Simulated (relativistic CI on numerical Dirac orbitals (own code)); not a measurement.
Rf: computed level list

Calculated at this level of theory: Dirac-Coulomb-Breit CI, KLI orbitals optimised for each configuration, a model potential for QED, valence Slater integrals scaled by 0.85, P86 correlation energy added to each configuration (own radial code, finite nucleus).

Configurations in the expansion (outside the closed core [Rn] 5f14): 6d²7s², 6d7s²7p, 6d²7s7p, 6d7s²8s, 6d⁴, 6d³7s, 6d²7s7d, 6d7s²9s, 6d7s²8p, 6d7s²7d, 6d7s²6f, 6d7s²9p, 6d7s²8d, 7s²7p², 7s7p³, 7s7p²7d, 6d²7p², 6d7p³, 6d7p²8s, 6d7p²9s, 6d7s7p², 7s7p²8s, 6d7p²7d, 7s7p²9s. Double excitations out of closed p, d and f shells are left out; levels of such configurations are missing from the list, as are those of other unlisted configurations, and high levels can miss mixing partners. These lack a partner that the ground configuration has and come out too high: 6d7s²8p, 6d7s²6f, 6d7s²9p, 6d7s²8d.

The lowest level is 6d²7s² ³F2, with 78 % of that term; Hund's rules for 6d²7s² give ³F with J = 2, in agreement.

| No. | Configuration | Term | J | E (eV) | % | Lifetime (s) |
| --- | --- | --- | --- | --- | --- | --- |
| 1 | 6d²7s² | ³F | 2 | 0.0000 | 78 |  |
| 2 | 6d7s²7p | ³F° | 2 | 0.2051 | 60 |  |
| 3 | 6d²7s² | ³F | 3 | 0.4106 | 91 | 1.25e+00 |
| 4 | 6d²7s² | ³P | 0 | 0.4612 | 68 | 5.39e+02 |
| 5 | 6d²7s² | ³P | 2 | 0.6892 | 39 |  |
| 6 | 6d²7s² | ³P | 1 | 0.7650 | 82 |  |
| 7 | 6d²7s² | ³F | 4 | 0.7752 | 82 | 2.18e+00 |
| 8 | 6d7s²7p | ³D° | 1 | 0.9946 | 66 |  |
| 9 | 6d7s²7p | ³P° | 2 | 1.1286 | 32 |  |
| 10 | 6d7s²7p | ³F° | 3 | 1.1553 | 73 |  |
| 11 | 6d²7s² | ³P | 2 | 1.2802 | 42 |  |
| 12 | 6d²7s² | ¹G | 4 | 1.4610 | 80 | 2.42e-01 |
| 13 | 6d7s²7p | ³D° | 2 | 1.5865 | 58 |  |
| 14 | 6d7s²7p | ³P° | 1 | 1.8454 | 66 |  |
| 15 | 6d7s²7p | ³P° | 0 | 1.8561 | 85 |  |
| 16 | 6d²7s² | ¹S | 0 | 1.9735 | 29 | 3.61e-07 |
| 17 | 6d7s²7p | ³D° | 3 | 2.0617 | 61 | 1.73e-07 |
| 18 | 6d²(3F)7s<4F>7p | ⁵G° | 2 | 2.1521 | 82 | 4.74e-07 |
| 19 | 6d7s²7p | ³F° | 4 | 2.1615 | 80 | 7.01e-07 |
| 20 | 6d7s²7p | ³P° | 2 | 2.3026 | 46 | 2.66e-07 |
| 21 | 6d³(4F)7s | ⁵F | 1 | 2.4000 | 75 | 8.50e-07 |
| 22 | 6d²(3F)7s<4F>7p | ⁵G° | 3 | 2.4498 | 84 | 4.20e-07 |
| 23 | 6d³(4F)7s | ⁵F | 2 | 2.5400 | 80 |  |
| 24 | 6d³(4F)7s | ⁵F | 3 | 2.7404 | 88 |  |
| 25 | 6d²7s² | ¹S | 0 | 2.8413 | 41 | 7.17e-08 |
| 26 | 6d²(3F)7s<4F>7p | ⁵G° | 4 | 2.8489 | 85 | 8.22e-07 |
| 27 | 6d7s²7p | ¹F° | 3 | 2.9104 | 72 | 7.16e-08 |
| 28 | 7s²7p² | ³P | 1 | 2.9553 | 56 | 7.57e-08 |
| 29 | 6d³(4F)7s | ⁵F | 4 | 2.9557 | 91 |  |
| 30 | 6d²(3F)7s<4F>7p | ⁵F° | 1 | 3.1151 | 89 | 1.38e-07 |

Energies count from the lowest computed level; ° marks odd parity; lifetimes are radiative, by E1, M1, E2 decay to levels of this space only; some are left blank where a channel outside the calculation adds to the decay or the decay crosses a small, uncertain gap. Percentages are summed over parent terms; the parents shown are those of the largest component, closed shells are left out there, and <> holds an intermediate term.

The mean weight of the leading LS term, summed over parents, in these 30 levels is 69 %, and that of the leading jj configuration (from the same eigenvectors) 64 %.

For a near-neutral ion this model can misplace configurations by up to about 10,000 cm⁻¹ (more where the count of f electrons changes) and terms by 10 to 25 % of their spread. Rates follow the energies as ν³ (E1, M1) or ν⁵ (E2), so they and the lifetimes can be off by large factors. The fine structure of a lone outer electron comes out too small, for d and f at times inverted, and misplaced configurations move strength between like terms.

LS names give the leading component of a level, which can be under half, so a name can repeat, a term be missing and a line seem to break the LS rules.

Run time: the calculation behind this needed 3.5 s (wall time) on one thread of Intel Xeon 6975P-C (Granite Rapids). The host was shared with other jobs, which can slow a run.
